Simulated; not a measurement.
`C[O][AlH][F]` + `BN[SiH2]NC` → `B[NH][AlH][O]C` + `CN[SiH2]F`  (redistribution)

Isolated molecules relaxed with PBE0-D4/def2-TZVP; ΔE leaves out vibrations. CCSD(T)/CBS adds triple-zeta CCSD(T) − MP2 to the extrapolated MP2 energy (def2 sets, frozen cores). DFT in def2-TZVPP. B3LYP here is the variant with VWN-RPA as its local correlation; programs differ in this. One conformer a species, not always the lowest.

`C[O][AlH][F]`:

Z-matrix (Å, degrees):
```
C
O 1 1.399
H 1 1.094 2 109.9
H 1 1.096 2 112.4 3 120.7
H 1 1.094 2 109.9 3 -118.7
Al 2 1.670 1 138.4 3 -120.7
F 6 1.649 2 119.9 1 0.1
H 6 1.562 2 120.2 1 -179.9
```

`BN[SiH2]NC`:

```xyz
14

B     2.057   -1.200    0.602
N     0.678   -1.352    0.433
Si   -0.571   -0.233    0.936
N    -1.397    0.552   -0.330
C    -0.791    1.474   -1.265
H     2.470   -0.223    1.160
H     2.806   -2.040    0.188
H     0.371   -2.184   -0.052
H     0.152    0.750    1.775
H    -1.618   -0.982    1.677
H    -2.312    0.227   -0.596
H     0.129    1.879   -0.835
H    -0.525    1.007   -2.221
H    -1.450    2.323   -1.472
```

`B[NH][AlH][O]C`:

```xyz
12

B     0.650   -1.118    1.530
N     1.143   -1.189    0.248
Al    1.064    0.609   -0.010
O    -0.262    1.285   -0.802
C    -1.504    0.806   -1.218
H     0.451    0.056    1.897
H     0.392   -1.988    2.305
H     1.358   -2.053   -0.217
H     2.281    1.552    0.286
H    -1.609   -0.278   -1.075
H    -1.654    1.020   -2.282
H    -2.309    1.298   -0.662
```

`CN[SiH2]F`:

Cartesian coordinates in Å:
```
C -1.147 0.681 0.453
N -0.313 -0.485 0.239
Si 1.237 -0.474 -0.440
F 1.272 -0.289 -2.035
H -1.893 0.822 -0.337
H -1.668 0.623 1.412
H -0.521 1.576 0.478
H -0.812 -1.359 0.292
H 1.866 -1.785 -0.164
H 1.978 0.689 0.100
```

```
             level  ΔE (kJ/mol)  difference from CCSD(T)/CBS
            PBE-D4         15.0                         -4.5
           PBE0-D4         15.8                         -3.7
          B3LYP-D4         23.8                          4.3
           ωB97X-V         19.3                         -0.2
            B2PLYP         23.0                          3.5
               PBE         14.5                         -5.0
            r2SCAN         12.6                         -6.9
              PBE0         15.3                         -4.2
     HF/def2-TZVPP         30.7                         11.2
    MP2/def2-TZVPP         22.2                          2.7
SCS-MP2/def2-TZVPP         23.4                          3.9
     HF/def2-QZVPP         30.7                         11.2
    MP2/def2-QZVPP         22.1                          2.6
      HF/CBS(def2)         30.7                         11.2
     MP2/CBS(def2)         22.0                          2.5
    CCSD/CBS(def2)         21.6                          2.1
       CCSD(T)/CBS         19.5                            0
```

Largest T1 diagnostic among the species: 0.013.

In def2-TZVPP, CCSD(T) changes the Hartree–Fock value by −10.9 kJ/mol (the triples alone add −2.1 kJ/mol) and MP2 changes it by −8.5 kJ/mol.

CCSD(T)/CBS has its own doubt, a few kJ/mol and more with outer-core shells, so smaller differences from it don't rank the levels.

Wall times of runs on species here (8 to 14 atoms): PBE-D4/def2-TZVPP single point (4 runs), 2.5 to 3.7 s each on 2 to 4 threads; PBE0-D4/def2-TZVPP single point (4 runs), 2.9 to 4.3 s each on 2 to 4 threads; wB97X-V/def2-TZVPP single point (4 runs), 8 to 13 s each on 2 to 4 threads; MP2/def2-QZVPP single point (4 runs), 22 to 32 s each on 2 to 4 threads; CCSD(T)/def2-TZVPP single point (4 runs), 12 s to 4.5 min each on 2 to 4 threads, plus one NVIDIA H100 GPU for one of the runs; PBE0-D4/def2-TZVP vibrational analysis (2 runs), 2.5 to 3.2 min each on 2 threads. They ran on various AMD EPYC and Arm Neoverse processors (where recorded). Some hosts and some GPUs were shared with other jobs. The program was a development build.
